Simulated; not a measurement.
System: C3H7N, charge 0, singlet. C3H7N (SMILES NC1CC1).
B3LYP-D3(BJ)/def2-TZVP minimum from the program:
```
C
H 1 1.0888
N 1 1.4402 2 118.06
H 3 1.0133 1 111.20 2 -60.10
H 3 1.0133 4 107.85 1 -122.16
C 1 1.5007 2 115.87 3 146.09
H 6 1.0812 1 116.46 2 -146.10
H 6 1.0815 7 115.26 1 -145.27
C 1 1.5007 2 115.87 3 -146.09
H 9 1.0812 1 116.46 2 146.10
H 9 1.0815 10 115.26 1 145.27
```
Charge 0, spin multiplicity 1.

Total energies in hartree. UHF or UKS for unpaired electrons; spin-orbit terms are left out. Correlated methods leave the cores frozen. No relativity. Where a partner has so few electrons that a lower coupled-cluster level is exact, that level stands in.

```csv
species,HF/cc-pVTZ,CCSD(T)/cc-pVTZ,HF/cc-pVQZ,CCSD(T)/cc-pVQZ,CCSD(T)/cc-pVDZ,CCSDT(Q)/cc-pVDZ
1: C3H7N (SMILES NC1CC1),-172.14922,-172.93946,-172.16119,-172.99240,-172.75283,-172.75480
2: C (triplet),-37.69157,-37.78076,-37.69331,-37.78654,-37.76038,-37.76071
3: N (quartet),-54.40069,-54.51471,-54.40372,-54.52482,-54.47850,-54.47866
4: H (doublet),-0.49981,-0.49981,-0.49995,-0.49995,-0.49928,-0.49928
```

Q: Work out the enthalpy of formation at 298 K (by atomisation, with harmonic B3LYP-D3(BJ) thermal terms and the atoms' measured values of the G2/97 table; no spin-orbit terms) in kcal/mol: take Hartree-Fock from cc-pVQZ, extrapolate the CCSD(T) correlation energy as X^-3 (X = 3, 4), and add CCSDT(Q) - CCSD(T) in cc-pVDZ. The further terms named in the bracket sum to +1.65771 hartree. 1 hartree = 627.51 kcal/mol.

A: 
Species 1: correlation (64·(-0.83121) - 27·(-0.79024))/37 = -0.86111; step -0.00197; E1 = -172.16119 + (-0.86111) + (-0.00197) = -173.02427
Species 2: correlation (64·(-0.09323) - 27·(-0.08919))/37 = -0.09618; step -0.00033; E2 = -37.69331 + (-0.09618) + (-0.00033) = -37.78982
Species 3: correlation (64·(-0.12110) - 27·(-0.11402))/37 = -0.12627; step -0.00016; E3 = -54.40372 + (-0.12627) + (-0.00016) = -54.53015
Species 4: correlation (64·(0.00000) - 27·(0.00000))/37 = 0.00000; step +0.00000; E4 = -0.49995 + (0.00000) + (+0.00000) = -0.49995
+1·E1 -3·E2 -1·E3 -7·E4 +1.65771 = 0.03270 hartree = 20.5 kcal/mol. Measured: 18.4 kcal/mol, 77.0 kJ/mol (CRC Handbook, as tabulated in the package chemicals); atomic spin-orbit terms, which the calculations lack, would raise the computed values. The composite differs from it by +2.1 kcal/mol; core, relativistic and spin-orbit terms are not in it.
